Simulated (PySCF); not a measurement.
Spectrum to structure. Computed with PySCF 2.14.0, density-fitted response routines, TDDFT wB97X-D/def2-SVPD, vertical, gas phase, core orbitals frozen in the response. Geometries: GFN2-xTB, one conformer each.

| state | E (eV) | λ (nm) | f |
| --- | --- | --- | --- |
| S1 | 5.40 | 229.8 | 0.0089 |
| S2 | 5.90 | 210.3 | 0.010 |
| S3 | 6.35 | 195.1 | 0.018 |
| S4 | 6.68 | 185.7 | 0.032 |
| S5 | 7.08 | 175.1 | 0.014 |
| S6 | 7.14 | 173.7 | 0.062 |
| S7 | 7.24 | 171.2 | 0.042 |
| S8 | 7.34 | 169.0 | 0.056 |

Triplets computed (Tamm–Dancoff): 5.02, 5.60, 5.93 eV.

Problem. Which candidate is it? All have the formula C2H9FSSi2.
A. `C[C@H](F)[SiH2]S[SiH3]`
B. `FC[C@H]([SiH3])[SiH2]S`
C. `F[C@H](C[SiH3])[SiH2]S`
D. `C[SiH2][C@H](F)[SiH2]S`
E. `C[SiH2][Si@@H](F)SC`

Solution. E. Its S1, at 5.40 eV, is the lowest among the candidates; the nearest of the others has S1 at 6.08 eV. S1 is HOMO→LUMO (86%). Löwdin shares by element: HOMO sulfur 71%, carbon 10% or more, silicon 9% or more; LUMO silicon 49%, sulfur 17%, fluorine 6% (atoms not listed hold the other 28%). At the same level the other candidates give, for their lowest levels:
- `FC[C@H]([SiH3])[SiH2]S`: 6.24 eV (f 0.006); 6.37 eV (f 0.028); 7.06 eV (f 0.004); 7.60 eV (f 0.015); 7.77 eV (f 0.025); T1 5.90 eV; HOMO -9.19, LUMO 1.65 eV
- `F[C@H](C[SiH3])[SiH2]S`: 6.29 eV (f 0.017); 6.36 eV (f 0.017); 7.23 eV (f 0.004); 7.40 eV (f 0.005); 7.87 eV (f 0.028); T1 5.92 eV; HOMO -9.43, LUMO 1.43 eV
- `C[SiH2][C@H](F)[SiH2]S`: 6.15 eV (f 0.016); 6.40 eV (f 0.001); 6.94 eV (f 0.058); 7.15 eV (f 0.008); 7.61 eV (f 0.011); T1 5.82 eV; HOMO -9.31, LUMO 1.31 eV
- `C[C@H](F)[SiH2]S[SiH3]`: 6.08 eV (f 0.018); 6.53 eV (f 0.001); 6.78 eV (f 0.014); 7.19 eV (f 0.021); 7.28 eV (f 0.045); T1 5.72 eV; HOMO -9.09, LUMO 1.42 eV

Conformer computed: `[CH3:1][SiH2:2][Si@@H:3]([F:4])[S:5][CH3:6]`: C1–Si2–Si3–F4 61°, Si2–Si3–S5–C6 -165°.

Cost: 5 timed runs behind this (TDDFT wB97X-D/def2-SVPD; inputs of 15 atoms) took 39 to 85 s of wall time each (median 42 s), on one thread of Arm Neoverse N1 or Arm Neoverse V2. The hosts were shared with other jobs.
